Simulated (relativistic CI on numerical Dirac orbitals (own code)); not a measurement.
# Electric-dipole lines of Ra XXXVIII

These numbers are calculated, not measured: Dirac-Coulomb-Breit CI, separate exchange-only KLI orbitals for each configuration, a model potential for QED, unscaled Slater integrals (own radial code, finite nucleus).

Configuration list (outside the closed core [Ar] 3d10 4p6 4d10): 4s2 4f5, 4s2 4f4 5s, 4s2 4f4 5p, 4s2 4f3 5s2, 4s2 4f3 5s 5p, 4s 4f6, 4s2 4f3 5p2, 4s2 4f4 6s. Levels of other configurations are missing.

| λ vac (Å) | Lower | Upper | A (s⁻¹) | gf | Branching (%) |
| --- | --- | --- | --- | --- | --- |
| 45.736 | 4s2 4f5 6H°_9/2 [6] | 4s2 4f4 5s 6I_7/2 [199] | 6.28e+05 | 1.58e-06 | 3.6 |
| 47.092 | 4s2 4f5 4I°_9/2 [14] | 4s2 4f4 5s 6I_7/2 [199] | 3.35e+05 | 8.90e-07 | 1.9 |
| 47.478 | 4s2 4f5 2G°_7/2 [24] | 4s2 4f4 5s 6I_9/2 [200] | 9.42e+04 | 3.18e-07 | 0.2 |
| 49.703 | 4s2 4f5 4H°_7/2 [61] | 4s2 4f4 5s 6I_7/2 [199] | 3.33e+05 | 9.88e-07 | 1.9 |
| 49.938 | 4s2 4f5 4F°_9/2 [65] | 4s2 4f4 5s 6I_7/2 [199] | 3.26e+05 | 9.75e-07 | 1.9 |
| 50.890 | 4s2 4f5 2H°_9/2 [88] | 4s2 4f4 5s 6I_7/2 [199] | 2.80e+04 | 8.70e-08 | 0.2 |
| 51.745 | 4s2 4f5 2H°_9/2 [106] | 4s2 4f4 5s 6I_7/2 [199] | 9.18e+04 | 2.95e-07 | 0.5 |
| 52.533 | 4s2 4f5 2H°_11/2 [131] | 4s2 4f4 5s 6I_9/2 [200] | 1.21e+05 | 5.01e-07 | 0.3 |
| 53.719 | 4s2 4f5 4F°_9/2 [150] | 4s2 4f4 5s 6I_7/2 [199] | 1.11e+04 | 3.85e-08 | 0.1 |
| 54.000 | 4s2 4f5 2H°_11/2 [158] | 4s2 4f4 5s 6I_9/2 [200] | 1.42e+04 | 6.23e-08 | 0.0 |
| 54.545 | 4s2 4f5 2H°_11/2 [162] | 4s2 4f4 5s 6I_9/2 [200] | 3.17e+04 | 1.41e-07 | 0.1 |
| 57.586 | 4s2 4f5 2F°_5/2 [186] | 4s2 4f4 5s 6I_7/2 [199] | 4.25e+04 | 1.69e-07 | 0.2 |
| 60.983 | 4s2 4f5 2D°_5/2 [196] | 4s2 4f4 5s 6I_7/2 [199] | 8.20e+03 | 3.66e-08 | 0.0 |

Terms are leading LS components. Brackets give the number of a level in order of energy, since labels repeat. The list gives strong lines, with weight on those to low levels, without lines whose two gauges differ by over a factor of 2.5, among the lowest 200 of 2907 levels, so that lines to higher ones, which can be the strongest, are missing. Levels whose partners in the same complex of configurations lie outside the list can be far off, and so can their lines. Rates are taken at the computed energies, electric ones in the length gauge.

At this charge energies of transitions that change n are usually good to better than 1 %, and those within a shell (Δn = 0) to a few per cent. Terms inside the open d or f shell come out 10 to 20 % too wide with unscaled integrals.

LS names give the leading component of a level, which can be under half, so a name can repeat, a term be missing and a line seem to break the LS rules.

Time and hardware: the calculation behind this took 1 s (wall time) on one thread (processor not recorded).
